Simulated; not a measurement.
Relaxation of Cu(ox)(H2O)2 (C2H4CuO6) with UKS PBE-D4/def2-SVP.

```sh
$ dft run in.yaml --threads 4 --pin off --events-out ev --progress --plain --max-ram 6963MiB
```

```yaml
crystal:
  periodic: [false, false, false]
  atoms:
    - {symbol: Cu, position_ang: [-0.722660, -0.726590, 0.004220]}
    - {symbol: O, position_ang: [1.153730, -0.246470, 0.904860]}
    - {symbol: C, position_ang: [1.806830, 0.666340, 0.420050]}
    - {symbol: O, position_ang: [2.931870, 1.032080, 0.317540]}
    - {symbol: C, position_ang: [0.654750, 1.805360, -0.433510]}
    - {symbol: O, position_ang: [1.010500, 2.934200, -0.337820]}
    - {symbol: O, position_ang: [-0.255680, 1.142930, -0.910710]}
    - {symbol: O, position_ang: [-2.663690, 0.053870, 0.082870]}
    - {symbol: H, position_ang: [-2.584730, 0.653930, -0.670900]}
    - {symbol: H, position_ang: [-2.667940, 0.598790, 0.876950]}
    - {symbol: O, position_ang: [0.064760, -2.662860, -0.064280]}
    - {symbol: H, position_ang: [0.676690, -2.574230, 0.677880]}
    - {symbol: H, position_ang: [0.595560, -2.677330, -0.867140]}
basis:
  gaussian: {orbitals: def2-SVP}
magnetization: {spin_polarized: true, initial_magnetization: 1}
hamiltonian: {xc: pbe, dispersion: d4}
scf: {lower_state_search: "off"}
output: {orbitals: {seedname: orbitals}}
relax: {f_tol: 0.03, max_steps: 70}
```

It took 18 s on 4 threads of AMD EPYC 9R45 on a shared host.

Positions (Å) and forces (eV/Å) at steps 1, 2, 3, 4, 5, 6, 7, 8, 9, 10, 11, 12, 13, 14, 16 of 16:

```xyz
13
step=1 energy=-59024.4909 eV
Cu   -0.723   -0.727    0.004    0.074    0.076    0.000
O     1.154   -0.246    0.905   -1.201   -1.820    0.992
C     1.807    0.666    0.420   -0.639    0.825   -0.669
O     2.932    1.032    0.318    2.117    0.528   -0.080
C     0.655    1.805   -0.434    0.821   -0.630    0.664
O     1.010    2.934   -0.338    0.515    2.119    0.069
O    -0.256    1.143   -0.911   -1.809   -1.218   -0.975
O    -2.664    0.054    0.083   -0.015   -1.211   -0.061
H    -2.585    0.654   -0.671    0.128    0.649   -0.273
H    -2.668    0.599    0.877   -0.030    0.604    0.361
O     0.065   -2.663   -0.064   -1.245   -0.024    0.072
H     0.677   -2.574    0.678    0.675    0.138    0.291
H     0.596   -2.677   -0.867    0.610   -0.035   -0.392
13
step=2 energy=-59024.6772 eV
Cu   -0.734   -0.738    0.004   -0.001    0.000    0.000
O     1.122   -0.276    0.938   -0.265   -0.568    0.256
C     1.795    0.638    0.428    0.021    0.573   -0.157
O     2.942    1.007    0.349    0.238   -0.093    0.005
C     0.626    1.794   -0.440    0.572    0.030    0.143
O     0.986    2.944   -0.370   -0.095    0.236   -0.001
O    -0.285    1.111   -0.944   -0.564   -0.270   -0.247
O    -2.661    0.074    0.034    0.072    0.108   -0.128
H    -2.481    0.791   -0.628    0.024   -0.181    0.492
H    -2.734    0.529    0.900   -0.011    0.083   -0.313
O     0.085   -2.660   -0.016    0.086    0.068    0.127
H     0.811   -2.470    0.634   -0.173    0.022   -0.474
H     0.528   -2.744   -0.888    0.096   -0.009    0.296
13
step=3 energy=-59024.6709 eV rejected
Cu   -0.745   -0.750    0.003   -0.069   -0.066    0.001
O     1.101   -0.298    0.949    0.110    0.147    0.110
C     1.781    0.639    0.460    0.192   -0.041   -0.558
O     2.943    0.969    0.346   -0.325   -0.086    0.227
C     0.628    1.779   -0.475   -0.059    0.204    0.566
O     0.948    2.945   -0.367   -0.078   -0.341   -0.230
O    -0.308    1.091   -0.954    0.155    0.111   -0.117
O    -2.655    0.097   -0.024    0.246    1.045    0.108
H    -2.351    0.909   -0.550   -0.250   -0.905    0.697
H    -2.825    0.449    0.890    0.094   -0.155   -0.754
O     0.109   -2.654    0.041    1.009    0.242   -0.110
H     0.925   -2.342    0.555   -0.888   -0.252   -0.668
H     0.451   -2.834   -0.874   -0.136    0.098    0.727
13
step=4 energy=-59024.7169 eV
Cu   -0.762   -0.766    0.004   -0.033   -0.031    0.001
O     1.087   -0.295    0.951   -0.118   -0.359    0.184
C     1.768    0.619    0.439   -0.067    0.402   -0.134
O     2.919    0.975    0.364    0.157   -0.071    0.012
C     0.607    1.767   -0.451    0.399   -0.060    0.125
O     0.955    2.921   -0.385   -0.070    0.156   -0.009
O    -0.304    1.076   -0.957   -0.355   -0.121   -0.179
O    -2.657    0.104    0.042    0.094    0.125   -0.130
H    -2.395    0.818   -0.595   -0.021   -0.143    0.345
H    -2.733    0.563    0.904   -0.011    0.043   -0.185
O     0.115   -2.656   -0.024    0.112    0.090    0.128
H     0.837   -2.384    0.600   -0.138   -0.021   -0.334
H     0.563   -2.743   -0.892    0.051   -0.009    0.176
13
step=5 energy=-59024.7455 eV
Cu   -0.783   -0.787    0.004   -0.049   -0.048    0.001
O     1.062   -0.310    0.965    0.022   -0.088    0.069
C     1.746    0.607    0.448   -0.108    0.187   -0.124
O     2.902    0.951    0.374    0.023   -0.058    0.029
C     0.596    1.745   -0.461    0.189   -0.104    0.116
O     0.931    2.904   -0.396   -0.057    0.024   -0.026
O    -0.319    1.052   -0.971   -0.087    0.022   -0.065
O    -2.650    0.130    0.033    0.113    0.185   -0.106
H    -2.320    0.862   -0.551   -0.032   -0.158    0.176
H    -2.757    0.569    0.901   -0.032   -0.009   -0.050
O     0.142   -2.649   -0.016    0.181    0.112    0.104
H     0.878   -2.309    0.556   -0.157   -0.034   -0.171
H     0.571   -2.766   -0.888   -0.005   -0.031    0.047
13
step=6 energy=-59024.7588 eV
Cu   -0.807   -0.811    0.004   -0.066   -0.065    0.000
O     1.035   -0.315    0.982    0.077   -0.012   -0.007
C     1.721    0.596    0.450   -0.130    0.158   -0.041
O     2.882    0.931    0.385   -0.012   -0.051   -0.004
C     0.586    1.720   -0.466    0.146   -0.129    0.055
O     0.912    2.883   -0.405   -0.045   -0.015   -0.001
O    -0.325    1.025   -0.988   -0.012    0.077   -0.002
O    -2.639    0.165    0.014    0.192    0.383   -0.001
H    -2.230    0.923   -0.490   -0.119   -0.308    0.134
H    -2.806    0.554    0.899   -0.019   -0.089   -0.125
O     0.176   -2.638    0.002    0.361    0.188    0.008
H     0.936   -2.221    0.498   -0.293   -0.116   -0.122
H     0.560   -2.811   -0.883   -0.081   -0.021    0.107
13
step=7 energy=-59024.7662 eV
Cu   -0.827   -0.831    0.003   -0.014   -0.013    0.000
O     1.033   -0.317    0.982    0.048   -0.003   -0.026
C     1.716    0.596    0.446   -0.106    0.108   -0.020
O     2.878    0.927    0.378   -0.034   -0.039   -0.015
C     0.585    1.715   -0.462    0.099   -0.105    0.032
O     0.908    2.880   -0.399   -0.034   -0.038    0.010
O    -0.327    1.024   -0.988   -0.003    0.047    0.018
O    -2.629    0.170    0.012    0.132    0.256   -0.008
H    -2.197    0.920   -0.480   -0.091   -0.183    0.073
H    -2.814    0.553    0.894   -0.016   -0.054   -0.069
O     0.181   -2.628    0.004    0.240    0.130    0.012
H     0.932   -2.188    0.488   -0.171   -0.088   -0.065
H     0.560   -2.820   -0.878   -0.049   -0.018    0.057
13
step=8 energy=-59024.7717 eV
Cu   -0.850   -0.854    0.003   -0.004   -0.007    0.001
O     1.023   -0.333    0.974    0.014    0.034    0.087
C     1.694    0.590    0.439   -0.053    0.023   -0.169
O     2.859    0.909    0.347    0.031   -0.007    0.035
C     0.577    1.695   -0.451    0.040   -0.058    0.154
O     0.891    2.861   -0.370   -0.012    0.042   -0.028
O    -0.342    1.015   -0.980    0.028    0.016   -0.079
O    -2.613    0.198    0.008   -0.024   -0.025    0.032
H    -2.157    0.935   -0.475    0.010    0.009   -0.018
H    -2.825    0.578    0.882   -0.010   -0.006    0.000
O     0.209   -2.612    0.008   -0.024   -0.023   -0.033
H     0.947   -2.150    0.482    0.009    0.010    0.016
H     0.586   -2.831   -0.867   -0.007   -0.009    0.002
13
step=9 energy=-59024.7733 eV
Cu   -0.858   -0.863    0.004    0.019    0.026    0.000
O     1.019   -0.323    0.980   -0.001   -0.073    0.032
C     1.688    0.588    0.422   -0.041    0.139    0.050
O     2.853    0.909    0.335    0.046   -0.068   -0.033
C     0.577    1.688   -0.437    0.130   -0.048   -0.037
O     0.891    2.855   -0.356   -0.063    0.048    0.028
O    -0.334    1.011   -0.986   -0.074   -0.003   -0.039
O    -2.608    0.201    0.008   -0.020   -0.066   -0.014
H    -2.142    0.933   -0.472    0.011    0.043   -0.021
H    -2.832    0.581    0.879   -0.005    0.018    0.032
O     0.212   -2.607    0.007   -0.056   -0.021    0.011
H     0.945   -2.134    0.480    0.038    0.008    0.017
H     0.588   -2.837   -0.864    0.016   -0.004   -0.026
13
step=10 energy=-59024.7783 eV
Cu   -0.837   -0.842    0.005   -0.027   -0.025    0.000
O     1.023   -0.312    1.004   -0.058   -0.064    0.006
C     1.681    0.581    0.403   -0.093    0.107    0.012
O     2.848    0.870    0.255    0.163   -0.033   -0.031
C     0.571    1.681   -0.418    0.104   -0.089   -0.006
O     0.854    2.850   -0.277   -0.033    0.155    0.027
O    -0.323    1.015   -1.010   -0.063   -0.058   -0.008
O    -2.603    0.203   -0.001    0.000   -0.041   -0.008
H    -2.144    0.933   -0.492   -0.003    0.035   -0.013
H    -2.831    0.594    0.864    0.002    0.013    0.012
O     0.215   -2.602    0.016   -0.036   -0.001    0.007
H     0.945   -2.137    0.500    0.033   -0.004    0.011
H     0.602   -2.835   -0.850    0.011    0.003   -0.009
13
step=11 energy=-59024.7811 eV
Cu   -0.830   -0.834    0.006   -0.023   -0.022    0.000
O     1.020   -0.294    1.023    0.079    0.087   -0.091
C     1.674    0.577    0.374    0.191    0.007   -0.031
O     2.849    0.811    0.150   -0.290   -0.084    0.071
C     0.567    1.675   -0.389   -0.002    0.194    0.041
O     0.796    2.852   -0.172   -0.078   -0.294   -0.072
O    -0.306    1.013   -1.028    0.087    0.076    0.083
O    -2.595    0.211   -0.015    0.034    0.023   -0.027
H    -2.138    0.935   -0.519   -0.032   -0.015    0.039
H    -2.833    0.616    0.843    0.027    0.000   -0.032
O     0.223   -2.594    0.029    0.020    0.034    0.030
H     0.949   -2.131    0.526   -0.013   -0.031   -0.037
H     0.623   -2.835   -0.829    0.002    0.025    0.027
13
step=12 energy=-59024.7832 eV
Cu   -0.837   -0.841    0.005   -0.011   -0.013    0.000
O     1.020   -0.298    1.014    0.033    0.025   -0.014
C     1.675    0.578    0.376    0.043   -0.007   -0.015
O     2.847    0.817    0.164   -0.066   -0.027    0.019
C     0.567    1.675   -0.390    0.006    0.052    0.007
O     0.803    2.850   -0.187   -0.031   -0.068   -0.014
O    -0.309    1.012   -1.018    0.021    0.031    0.017
O    -2.594    0.211   -0.018   -0.003   -0.007   -0.011
H    -2.135    0.939   -0.513   -0.003    0.004    0.003
H    -2.830    0.609    0.843    0.008    0.006   -0.001
O     0.223   -2.593    0.032   -0.008   -0.003    0.012
H     0.952   -2.128    0.520    0.005   -0.002   -0.003
H     0.617   -2.833   -0.829    0.006    0.008    0.001
13
step=13 energy=-59024.7837 eV
Cu   -0.838   -0.842    0.005   -0.007   -0.006    0.000
O     1.022   -0.299    1.011    0.010    0.009   -0.008
C     1.676    0.574    0.369    0.008    0.000    0.017
O     2.847    0.810    0.151   -0.003   -0.005   -0.009
C     0.565    1.676   -0.385   -0.022    0.007    0.005
O     0.795    2.849   -0.171    0.003   -0.012    0.000
O    -0.310    1.015   -1.016    0.013    0.009   -0.004
O    -2.593    0.213   -0.022   -0.011   -0.015   -0.004
H    -2.134    0.939   -0.519    0.009    0.007   -0.003
H    -2.827    0.613    0.838    0.003    0.004    0.003
O     0.225   -2.592    0.037   -0.015   -0.011    0.003
H     0.953   -2.127    0.526    0.007    0.009    0.003
H     0.620   -2.829   -0.824    0.004    0.003   -0.003
13
step=14 energy=-59024.7838 eV
Cu   -0.840   -0.844    0.006    0.001   -0.001   -0.001
O     1.029   -0.299    1.010   -0.009    0.006    0.016
C     1.676    0.573    0.361   -0.010   -0.050    0.003
O     2.845    0.796    0.118    0.008    0.032   -0.009
C     0.560    1.677   -0.370    0.004   -0.004   -0.056
O     0.782    2.849   -0.144    0.012    0.028    0.033
O    -0.309    1.020   -1.014   -0.003   -0.010    0.013
O    -2.592    0.214   -0.031   -0.011   -0.012    0.007
H    -2.131    0.939   -0.527    0.016    0.006   -0.010
H    -2.824    0.616    0.829   -0.003    0.000    0.005
O     0.226   -2.591    0.045   -0.012   -0.010   -0.006
H     0.953   -2.124    0.534    0.007    0.017    0.009
H     0.623   -2.826   -0.816    0.000   -0.002   -0.004
13
step=16 energy=-59024.7842 eV
Cu   -0.841   -0.845    0.006   -0.004   -0.004    0.000
O     1.031   -0.298    1.010   -0.006    0.004   -0.008
C     1.677    0.570    0.354    0.022   -0.009    0.022
O     2.845    0.793    0.105   -0.011    0.005   -0.010
C     0.560    1.677   -0.369   -0.022    0.012   -0.013
O     0.778    2.848   -0.126    0.010   -0.009    0.006
O    -0.309    1.024   -1.015    0.007   -0.004    0.004
O    -2.592    0.213   -0.035    0.001    0.003    0.004
H    -2.126    0.938   -0.530    0.005    0.000   -0.003
H    -2.824    0.616    0.824   -0.002   -0.002   -0.001
O     0.225   -2.591    0.050    0.003    0.001   -0.004
H     0.951   -2.118    0.537   -0.001    0.004    0.003
H     0.623   -2.826   -0.811   -0.002   -0.002    0.001
```

The relaxation made no stability test and no search for a lower SCF solution. No other spin state of charge 0 was run.
